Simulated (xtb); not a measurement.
Intended: H$_{8}$LiO$_{4}$ (SMILES [OH2]->[Li+](<-[OH2])(<-[OH2])<-[OH2]), charge +1, singlet, geometry from GFN2-xTB (such geometries of metal compounds can be far from the true shape), GFN2-xTB in xtb 6.7.1.

Here is a job for xtb.
```
$ xtb mol.xyz --gfn 2 --chrg 1 --uhf 0 --alpb acetoone --json

# file mol.xyz
13

Li    -0.00000000    -0.00000000     0.00000000
O      1.56474128    -0.33763891    -0.97885944
H      1.81743891     0.06481306    -1.81266588
H      2.29587622    -0.91209539    -0.74108161
O      0.45257509     0.32010193     1.79256566
H      1.15256609     0.88211730     2.13204786
H      0.05001919    -0.08104729     2.56592516
O     -0.87446830     1.50184443    -0.70735395
H     -1.37706481     1.56104858    -1.52282219
H     -0.94335988     2.36896344    -0.30187222
O     -1.14284807    -1.48430744    -0.10635227
H     -2.07137750    -1.53107049     0.13185595
H     -0.92409821    -2.35272921    -0.45138705
```

The log (banner, timings and long lists left out):

```
   ID    Z sym.   atoms
    1    3 Li     1
    2    8 O      2, 5, 8, 11
    3    1 H      3, 4, 6, 7, 9, 10, 12, 13

           -------------------------------------------------
          |                Calculation Setup                |
           -------------------------------------------------

########################################################################
[ERROR] Program stopped due to fatal error
-2- Could not setup defaults
-1- solv_model_loadInternalParam: solvent: 'acetoone' is not parametrized
########################################################################
```

Q: Diagnose this run.

A: The solvent name is misspelt. The program stops before any SCF cycle: `-1- solv_model_loadInternalParam: solvent: 'acetoone' is not parametrized`. Mend: a solvent from the ALPB list, or none as in the mended run.
```diff
-$ xtb mol.xyz --gfn 2 --chrg 1 --uhf 0 --alpb acetoone --json
+$ xtb mol.xyz --gfn 2 --chrg 1 --uhf 0 --json
```
The mended run converges to -20.31964 Eh.
